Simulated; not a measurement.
C nanocrystals, hexagonal, H-capped: gap (eV) against size, from the program at PBE0-D4/def2-TZVP, gas phase, singlets. N counts the atoms other than H and halogen caps. The structures are stationary points that may keep the symmetry of their start.

```csv
species,geometry,N,N^(−1/3),gap (eV)
C9H16,PBE-D4/def2-SVP,9,0.481,8.73
C24H30,PBE-D4/def2-SVP,24,0.347,7.27
C28H34,PBE-D4/def2-SVP,28,0.329,7.22
C48H46,PBE-D4/def2-SVP,48,0.275,6.51
```

Fit a straight line in N^(−1/3) and predict the value for C21H28 (N = 21, PBE-D4/def2-SVP geometry).

With x = N^(−1/3) and y = gap (eV): mean x = 0.358, mean y = 7.432; Σ(x − x̄)(y − ȳ) = 0.2441, Σ(x − x̄)² = 0.02298; slope b = 10.62, intercept a = ȳ − b·x̄ = 3.63. The residuals of the fitted rows reach 0.10. At x = 0.362 the line gives 3.63 + (10.62 × 0.362) = 7.47; the run gave 7.64, 0.17 more than the line. R² of the fitted rows is 1.00. The intercept, 3.63 eV, is the line's value for infinite size, a rough extrapolation from members this small. The gap is the Kohn–Sham HOMO–LUMO difference.

Time and hardware: 23 timed runs behind this (inputs of 25 to 94 atoms) took 3 to 93 s of wall time each (median 18 s), on one NVIDIA H100 GPU, with 2 to 11 threads of AMD EPYC 7R13. The hosts and some GPUs were shared, so the times are rough. The program was a development build.
